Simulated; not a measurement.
Reactions of CH6BClSi, SMILES `CB[SiH2]Cl`.

Calculated with an electronic-structure code (gas phase, PBE0-D4/def2-TZVP geometries, no zero-point term in ΔE). CCSD(T)/CBS is the MP2 limit (def2-TZVPP, def2-QZVPP) plus CCSD(T) − MP2 in def2-TZVPP, frozen cores. This one scheme is used for every species. Double bonds are as drawn, so ΔE can hold a change between cis and trans. Elements past krypton have def2 core potentials. For Br, Ge, Te outer-core shells are correlated without core-valence functions, which leaves a few kJ/mol of doubt a bond. Scalar relativity is left out up to krypton. Each species was taken in one conformer, which may not be the lowest. Close contacts that the SMILES don't draw, and that count in the energies: S···B 2.13 Å in `CB[SiH](O)S`.

(1) Order these by ΔE at CCSD(T)/CBS, lowest first. (Estimate.)
A. `CB[SiH2]Cl` + `C[SiH2]O` → `C[SiH2]O[SiH2]Cl` + `BC`
B. `CB[SiH2]Cl` + `CO[SiH](O)S` → `CB[SiH](O)S` + `CO[SiH2]Cl`
C. `CB[SiH2]Cl` + `O[SiH](O)/C=[CH]\[GeH3]` → `O[SiH](O)/C=C\[SiH2]Cl` + `C[BH][GeH3]`
D. `CB[SiH2]Cl` + dimethyl ether → `CBCOC` + `[SiH3]Cl`
E. `CB[SiH2]Cl` + `OB(O)Br` → `Cl[SiH2]BBr` + `CB(O)O`
F. `CB[SiH2]Cl` + `[SiH3][SiH2][TeH]` → `C[Te][SiH2][SiH3]` + `B[SiH2]Cl`
G. `CB[SiH2]Cl` + H₂O → `CBO` + `[SiH3]Cl`

Largest T1 diagnostic: 0.012, for `CB[SiH](O)S`.

Results:

(1) G (-38.8 kcal/mol), A (-34.1 kcal/mol), C (-8.5 kcal/mol), D (-6.4 kcal/mol), E (-1.9 kcal/mol), B (+3.5 kcal/mol), F (+10.0 kcal/mol).

Wall times of runs on species here (3 to 14 atoms): PBE0-D4/def2-TZVPP single point (21 runs), 0.2 to 7.5 s each on 2 to 4 threads, plus one NVIDIA H100 GPU for 2 of the runs; PBE0-D4/def2-TZVP vibrational analysis (15 runs), 0.8 s to 5.6 min each on 2 to 4 threads. They ran on various AMD EPYC, Arm Neoverse and Intel Xeon processors (where recorded). Some hosts and some GPUs were shared, so the times are rough. The program was a development build.
